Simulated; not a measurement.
# Worked example: the barrier

An elementary step of CH8OSSi, closed shell (SiH₄SO ([OH][SiH2][SH]) + CH₄ → CH₆OSi ([CH3][SiH2][OH]) + H₂S; bonds formed: Si1–C7, S2–H6; bonds broken: Si1–S2, H6–C7). “Start” is the structure reached by relaxing down from the saddle towards the reactants; PBE0-D4/def2-TZVP structures. The saddle:

```xyz
12
angstrom
Si -0.3079 -0.6866 0.5286
S 1.9478 0.0686 1.3484
H 0.3947 -1.8904 0.0629
H -0.6878 -0.1211 1.8409
O -1.8016 -1.0748 -0.1027
H 0.7970 0.6129 0.0436
C -0.0530 0.9041 -0.8815
H 2.7061 -0.5492 0.4276
H -2.5564 -0.5997 0.2497
H -0.9360 1.4825 -0.6171
H -0.2408 0.2475 -1.7299
H 0.7381 1.6062 -1.1706
```

Basis: def2-TZVPP and def2-QZVPP; cores frozen in the correlated methods.

Energies in eV:

| quantity | saddle | start |
| --- | --- | --- |
| Hartree–Fock, triple zeta (X = 3) | -21874.45234 | -21878.20931 |
| Hartree–Fock, quadruple zeta (X = 4) | -21875.18002 | -21878.93466 |
| MP2 correlation, X = 3 | -21.20422 | -20.33962 |
| MP2 correlation, X = 4 | -22.80849 | -21.91762 |
| CCSD(T) correlation, X = 3 | -23.42282 | -22.63791 |

**Question.** Work out the barrier at the basis limit: extrapolate Hartree–Fock as E(X) = E∞ + A exp(−7.88 √X) and the MP2 correlation as E(X) = E∞ + B X^−2.97 (the exponents that Neese and Valeev fitted for def2-TZVPP and QZVPP), then add CCSD(T) − MP2 in triple zeta.

**Answer.** Each step is linear, so take the differences first (saddle − start): Hartree–Fock 3.75697 (X = 3) and 3.75464 (X = 4); MP2 correlation -0.86460 and -0.89087; CCSD(T) correlation -0.78491.
Two points give E∞ = E(4) + w [E(4) − E(3)], with w = 1/(exp(7.88 (2 − √3)) − 1) = 0.1377 for Hartree–Fock and w = 1/((4/3)^2.97 − 1) = 0.7407 for the correlation.
Hartree–Fock: 3.75464 + 0.1377 × (-0.00233) = 3.7543 eV.
MP2 correlation: -0.89087 + 0.7407 × (-0.02627) = -0.9103 eV.
CCSD(T) − MP2: -0.78491 − (-0.86460) = 0.0797 eV.
Sum: 3.7543 + (-0.9103) + 0.0797 = 2.9237 eV, or 67.42 kcal/mol. Plain CCSD(T) in triple zeta gives 2.9721 eV, so the larger basis shifts the result by -0.0484 eV.

No T1 diagnostic of these runs exceeds 0.012.

Labels in which every atom is bracketed show which atoms are joined, not bond orders.

For scale, one of the runs: CCSD(T)/def2-TZVPP, 258 basis functions, launched by `dft run in.yaml --threads 4 --pin off --events-out ev --progress --plain --max-ram 9574MiB`. Hardware: 4 CPU threads of an Intel Xeon, shared host. Wall time 3.4 min; peak host memory 5.7 GiB.
